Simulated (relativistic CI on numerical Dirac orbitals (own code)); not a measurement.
## Calculated levels, Cf

These numbers are calculated, not measured: Dirac-Coulomb-Breit CI, KLI orbitals optimised for each configuration, model QED, valence Slater integrals scaled by 0.85, configuration energies shifted to the measured levels that pair with them (semi-empirical) (own radial code, finite nucleus).

CI space (outside the closed core [Rn]): 5f¹⁰7s², 5f⁹7s²6d, 5f¹⁰7s7p, 5f⁹7s²7p, 5f¹⁰7p², 5f¹⁰7s6d, 5f¹¹7s, 5f¹⁰7s8p, 5f¹¹7g, 5f¹¹7p. Levels of other configurations are missing.

The lowest level is 5f¹⁰7s² ⁵I8, with 74 % of that term; Hund's rules for 5f¹⁰7s² give ⁵I with J = 8, in agreement.

| No. | Configuration | Term | J | E (cm⁻¹) | % | Landé g |
| --- | --- | --- | --- | --- | --- | --- |
| 1 | 5f¹⁰7s² | ⁵I | 8 | 0.0 | 74 | 1.218 |
| 2 | 5f¹⁰7s² | ⁵I | 7 | 8964.3 | 85 | 1.161 |

Energies count from the lowest computed level. The list stops below the first level whose count of f electrons has no measured partner.

The mean weight of the leading LS term, summed over parents, in these 2 levels is 80 %, and that of the leading jj configuration (from the same eigenvectors) 80 %.

Configurations whose levels could be paired with our table of measured levels were shifted onto them, all but the ground configuration, by the median error of their levels; single terms can still be off by 1,000 to 2,000 cm⁻¹ or more, and rates follow the energies as ν³ (E1, M1) or ν⁵ (E2). The others borrow a shift and can be off by several thousand cm⁻¹ or more. The fine structure of a lone outer electron comes out too small, for d and f at times inverted, and misplaced configurations move strength between like terms. 1 of the 11 excited levels that our extract of the measured tables holds in this range could be paired (the sources list more); they are missed by 9094 cm⁻¹ on average and 9094 at most, after the shifts were fitted to these levels, and levels without a partner can miss by more. Some levels of the ground configuration have no partner and can miss by 10 % or more.

LS names give the leading component of a level, which can be under half, so a name can repeat, a term be missing and a line seem to break the LS rules.

A run of the calculation behind this took 18 s on one thread (processor not recorded).
